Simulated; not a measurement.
Species: the mendelevium ion Md55+. Configuration: [Kr] 4d10. Method: Dirac Kohn-Sham, PBE, spin-unpolarised, spherical densities, finite nucleus; Fermi nuclear charge, rms radius 5.89 fm (estimated from 0.836 A^(1/3) + 0.57 fm); computed with a radial shooting solver on a logarithmic mesh with Libxc functionals.

Spin-orbit splittings of the eigenvalues, e(l+1/2) - e(l-1/2), with zeta = 2 splitting/(2l+1) and mean radii in bohr:

| shell | occ. | splitting (eV) | zeta (eV) | <r> j=l-1/2 | <r> j=l+1/2 |
|---|---|---|---|---|---|
| 2p | 6 | 6159 | 4106 | 0.03877 | 0.05030 |
| 3p | 6 | 1479 | 985.9 | 0.1180 | 0.1379 |
| 3d | 10 | 282.8 | 113.1 | 0.1182 | 0.1239 |
| 4p | 6 | 473.5 | 315.7 | 0.2543 | 0.2851 |
| 4d | 10 | 90.47 | 36.19 | 0.2728 | 0.2810 |
| 5p | 0 | 197.1 | 131.4 | 0.4538 | 0.4945 |

Run time: the run behind this took 0.1 s on one thread (processor not recorded).
